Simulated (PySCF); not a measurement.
A GIAO shielding run with PySCF (density fitting, scalar relativity only through the core potential, gas phase) on `[CH3][In]([CH3])[PH2]`, C2H8InP:

```
$ OMP_NUM_THREADS=1 python probes_run.py task.json out

{"job": {"kind": "nmr", "xc": "KT2", "basis": {"default": "pcSseg-1", "In": "def2-TZVP"}, "pop": false}, "charge": 0, "multiplicity": 1}
In    -0.061224    -0.078260     0.119558
C      2.105383    -0.166270     0.077912
H      2.438717    -1.014142    -0.538693
H      2.478164    -0.329366     1.101744
H      2.548654     0.761271    -0.311233
C     -1.208292     1.755413    -0.019309
H     -2.288090     1.559554     0.034030
H     -0.983842     2.266712    -0.968103
H     -0.928175     2.433641     0.801727
P     -1.310386    -2.231985     0.525189
H     -2.302235    -1.955797    -0.466336
H     -0.488685    -3.000761    -0.356486
```

Hardware: 1 thread of an Arm Neoverse V1, shared host.

(1) How large is the calculation?

(2) How long does it take?

(3) And these other runs on the same molecule and hardware: GIAO shielding at PBE0/pcSseg-1 (def2-TZVP on In)?

Results:

(1) 56 electrons, 148 basis functions and 768 auxiliary functions.

(2) 19 s of wall time, with 14 SCF cycles. Times on a shared host scatter by some tens of per cent.

(3) PBE0/pcSseg-1 (def2-TZVP on In): 148 functions, 19 s.
